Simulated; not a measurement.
Computed with an electronic-structure code on PBE0-D4/def2-TZVP structures; ΔE is electronic, products minus reactants. CBS: MP2 limit from def2 TZ/QZ plus the TZ coupled-cluster correction, frozen cores. DFT in def2-TZVPP. B3LYP here is the variant with VWN-RPA as its local correlation; programs differ in this. For Se outer-core shells are correlated without core-valence functions, which leaves a few kJ/mol of doubt a bond. Scalar relativity is left out up to krypton. One conformer a species, not always the lowest.

Reaction (formal exchange of groups at a C–Se bond): `CC[Se]C=N` + `CCF` → `CCC(C)F` + `N=C[SeH]`

`CC[Se]C=N`:

```xyz
12

C     1.002    1.088    0.907
C     0.248   -0.195    1.174
Se   -1.462   -0.314    0.235
C    -0.760   -0.801   -1.473
N    -1.379   -0.932   -2.559
H     1.937    1.105    1.475
H     1.250    1.191   -0.152
H     0.411    1.959    1.195
H    -0.011   -0.301    2.229
H     0.822   -1.080    0.893
H     0.317   -0.995   -1.444
H    -2.375   -0.724   -2.480
```

`CCF`:

Z-matrix (Å, degrees):
```
C
C 1 1.504
H 1 1.092 2 110.8
H 1 1.093 2 109.9 3 119.7
H 1 1.091 2 110.8 3 -120.6
F 2 1.386 1 110.1 3 60.3
H 2 1.094 1 111.6 3 179.4
H 2 1.094 1 111.6 3 -58.8
```

`CCC(C)F`:

Z-matrix (Å, degrees):
```
C
C 1 1.518
H 1 1.094 2 111.1
H 1 1.092 2 111.1 3 120.0
H 1 1.091 2 110.9 3 -119.9
C 2 1.512 1 113.3 3 60.7
H 2 1.095 1 110.3 3 -60.2
H 2 1.096 1 110.4 3 -177.9
F 6 1.397 2 108.6 1 60.2
C 6 1.507 2 113.8 1 -179.3
H 6 1.098 2 109.8 1 -55.1
H 10 1.092 6 110.3 2 63.1
H 10 1.093 6 110.4 2 -56.8
H 10 1.091 6 110.6 2 -177.0
```

`N=C[SeH]`:

```xyz
6

N    -0.422    1.070    0.841
C     0.040    0.105    0.183
Se   -0.778   -0.387   -1.464
H     0.108    1.223    1.697
H     0.897   -0.517    0.457
H     0.155   -1.493   -1.714
```

```csv
level,ΔE (kJ/mol)
B3LYP-D4,-5.6
PBE,-3.7
r2SCAN,-7.7
B3LYP,-7.3
MP2/def2-TZVPP,-3.4
CCSD(T)/def2-TZVPP,-8.3
HF/def2-QZVPP,-16.3
CCSD/CBS(def2),-10.6
```

(1) What does CCSD(T)/CBS give? (An estimate is asked.)

Largest T1 diagnostic among the species: 0.012.

Results:

(1) The program gave: -7.8 kJ/mol. The listed levels differ from it by 2.2, 4.1, 0.1, 0.5, 4.4, -0.5, -8.5, -2.8 kJ/mol.

From PBE to PBE0 (25 % exact exchange), in def2-TZVPP and without D4, ΔE moves by −4.9 kJ/mol. In def2-TZVPP, CCSD(T) changes the Hartree–Fock value by +7.9 kJ/mol (the triples alone add +2.7 kJ/mol) and MP2 changes it by +12.8 kJ/mol.

CCSD(T)/CBS has its own doubt, a few kJ/mol and more with outer-core shells, so smaller differences from it don't rank the levels.

Wall-clock times of runs on species here (6 to 14 atoms): PBE0-D4/def2-TZVPP single point (4 runs), 1.5 to 3.3 s each; B3LYP-D4/def2-TZVPP single point (4 runs), 1.9 to 5.5 s each; PBE0-D4/def2-TZVP relaxation (4 runs), 9.5 to 30 s each; MP2/def2-QZVPP single point (4 runs), 9 to 34 s each; PBE0-D4/def2-TZVP vibrational analysis (3 runs), 30 s to 3.2 min each; CCSD(T)/def2-TZVPP single point (4 runs), 9.5 s to 5.3 min each. They ran on 2 to 4 threads of Arm Neoverse V2 (where recorded). Some hosts were shared, so the times are rough. The program was a development build.
